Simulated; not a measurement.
Polarisability of the seaborgium ion Sg+, [Rn] 5f14 6d3 7s2, at imaginary frequency. Calculated with a radial shooting solver on a logarithmic mesh with Libxc functionals: non-relativistic Kohn-Sham, LB94 model potential, spin-polarised, spherical densities, point nucleus; open shells are filled with parallel spins first (spin-orbit coupling, left out, can overturn this in heavy ions); relativity is left out, which matters for an element this heavy. Response by self-consistent Sternheimer equations with the Hartree and adiabatic LDA kernel.

| w (hartree) | alpha1(iw) (bohr^3) |
|---|---|
| 0.00266 | 58.14 |
| 0.0143 | 57.88 |
| 0.0360 | 56.46 |
| 0.0697 | 52.39 |
| 0.118 | 44.63 |
| 0.186 | 34.32 |
| 0.280 | 24.31 |
| 0.413 | 16.50 |
| 0.605 | 11.01 |
| 0.892 | 7.212 |
| 1.35 | 4.527 |
| 2.12 | 2.616 |
| 3.59 | 1.325 |
| 6.94 | 0.5288 |
| 17.5 | 0.1235 |

Static values: alpha1 = 58.15 bohr^3 (8.617 angstrom^3; uncoupled 118.5). C6 = 633.6, triple-dipole C9 = 25210 atomic units. One-pole (London) frequency 4 C6 / (3 alpha1^2) = 0.250 hartree, against 0.525 for minus the highest occupied eigenvalue.

Run time: the calculation behind this took 3.4 s of wall time on one thread (processor not recorded).
